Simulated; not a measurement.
Geometry optimisation, DFT PBE-D3(BJ), scalar-relativistic, plane waves, PAW.

The input (input.yaml):

```yaml
accuracy: low
crystal:
  lattice:
    - [11.518769, 0.0, 0.0]
    - [3.83959, 6.650365, 0.0]
    - [0.0, 0.0, 17.868765]
  atoms:
    - { symbol: H, position: [0.1111111, 0.1666667, 0.0559636] }
    - { symbol: H, position: [0.4444444, 0.1666667, 0.0559636] }
    - { symbol: H, position: [0.7777778, 0.1666667, 0.0559636] }
    - { symbol: H, position: [0.1111111, 0.6666667, 0.0559636] }
    - { symbol: H, position: [0.4444444, 0.6666667, 0.0559636] }
    - { symbol: H, position: [0.7777778, 0.6666667, 0.0559636] }
    - { symbol: Si, position: [0.1111111, 0.1666667, 0.1399089] }
    - { symbol: Si, position: [0.4444444, 0.1666667, 0.1399089] }
    - { symbol: Si, position: [0.7777778, 0.1666667, 0.1399089] }
    - { symbol: Si, position: [0.1111111, 0.6666667, 0.1399089] }
    - { symbol: Si, position: [0.4444444, 0.6666667, 0.1399089] }
    - { symbol: Si, position: [0.7777778, 0.6666667, 0.1399089] }
    - { symbol: Si, position: [-0.1111111, 0.3333333, 0.1837706] }
    - { symbol: Si, position: [0.2222222, 0.3333333, 0.1837706] }
    - { symbol: Si, position: [0.5555556, 0.3333333, 0.1837706] }
    - { symbol: Si, position: [-0.1111111, 0.8333333, 0.1837706] }
    - { symbol: Si, position: [0.2222222, 0.8333333, 0.1837706] }
    - { symbol: Si, position: [0.5555556, 0.8333333, 0.1837706] }
    - { symbol: Si, position: [-0.1111111, 0.3333333, 0.3153554] }
    - { symbol: Si, position: [0.2222222, 0.3333333, 0.3153554] }
    - { symbol: Si, position: [0.5555556, 0.3333333, 0.3153554] }
    - { symbol: Si, position: [-0.1111111, 0.8333333, 0.3153554] }
    - { symbol: Si, position: [0.2222222, 0.8333333, 0.3153554] }
    - { symbol: Si, position: [0.5555556, 0.8333333, 0.3153554] }
    - { symbol: Si, position: [0.0, 0.0, 0.359217] }
    - { symbol: Si, position: [0.3333333, 0.0, 0.359217] }
    - { symbol: Si, position: [0.6666667, 0.0, 0.359217] }
    - { symbol: Si, position: [0.0, 0.5, 0.359217] }
    - { symbol: Si, position: [0.3333333, 0.5, 0.359217] }
    - { symbol: Si, position: [0.6666667, 0.5, 0.359217] }
    - { symbol: H, position: [0.6666667, 0.0, 0.4403642] }
    - { symbol: H, position: [0.0, 0.5, 0.4403642] }
    - { symbol: H, position: [0.3333333, 0.5, 0.4403642] }
    - { symbol: H, position: [0.6666667, 0.5, 0.4403642] }
    - { symbol: Cu, position: [0.3246695, 0.0012455, 0.4985664], spin: 1.0 }
magnetization:
  spin_polarized: true
basis:
  ecutwfc: 420.0
kpoints:
  mp_grid: { grid: [1, 2, 1] }
hamiltonian:
  xc: pbe
  dispersion: d3bj
  pseudopotentials: { kind: paw, paw: { folder: soft_1 } }
scf:
  occupations: { method: fermi_dirac, width: 0.02 }
  lower_state_search: "off"
relax:
  f_tol: 0.08
  max_steps: 25
  adjacent_minimum: "off"
  constraints: [{ sites: [0, 1, 2, 3, 4, 5, 6, 7, 8, 9, 10, 11] }]
output:
  write_density: true
  write_potential: true
  elf: true
  volumetric_format: npy
```

Run as:

```bash
$ dft run input.yaml --threads 2 --pin off --max-ram 5120MiB --backend cpu --events-out ev --progress --plain --runs-dir out
```

Q: Where does it end, and by what steps?

A: The run converged. Limits of this set-up: coarse k mesh, thin slab, slab without dipole correction, low accuracy level. After 4 steps the energy has fallen by 0.459 eV; Cu35 moved furthest, 0.37 Å.

```tsv
step	energy less start (eV)	largest force component (eV/Å)	accepted
0	0.0000	1.531	yes
1	-0.3708	0.900	yes
2	-0.4419	0.623	yes
3	-0.4578	0.109	yes
4	-0.4588	0.012	yes
```

```xyz
35
Lattice="11.5188 0.0000 0.0000 3.8396 6.6504 0.0000 0.0000 0.0000 17.8688" Properties=species:S:1:pos:R:3
H 1.920 1.108 1.000
H 5.759 1.108 1.000
H 9.599 1.108 1.000
H 3.840 4.434 1.000
H 7.679 4.434 1.000
H 11.519 4.434 1.000
Si 1.920 1.108 2.500
Si 5.759 1.108 2.500
Si 9.599 1.108 2.500
Si 3.840 4.434 2.500
Si 7.679 4.434 2.500
Si 11.519 4.434 2.500
Si -0.001 2.220 3.255
Si 3.839 2.219 3.254
Si 7.678 2.218 3.258
Si 1.918 5.542 3.255
Si 5.759 5.541 3.251
Si 9.599 5.542 3.256
Si -0.004 2.220 5.603
Si 3.837 2.207 5.597
Si 7.674 2.213 5.602
Si 1.912 5.533 5.603
Si 5.767 5.531 5.595
Si 9.595 5.539 5.601
Si 0.002 -0.006 6.266
Si 3.837 -0.004 6.356
Si 7.673 -0.003 6.360
Si 1.923 3.316 6.360
Si 5.751 3.320 6.358
Si 9.591 3.326 6.359
H 7.668 -0.012 7.864
H 1.926 3.307 7.865
H 5.748 3.319 7.863
H 9.591 3.326 7.864
Cu 3.763 -0.004 8.544
```

Whether the end is a true minimum wasn't checked by a vibrational analysis.

The run took 2.1 min on 2 threads of Arm Neoverse V2, with other jobs on the host, peak memory 2 GiB.
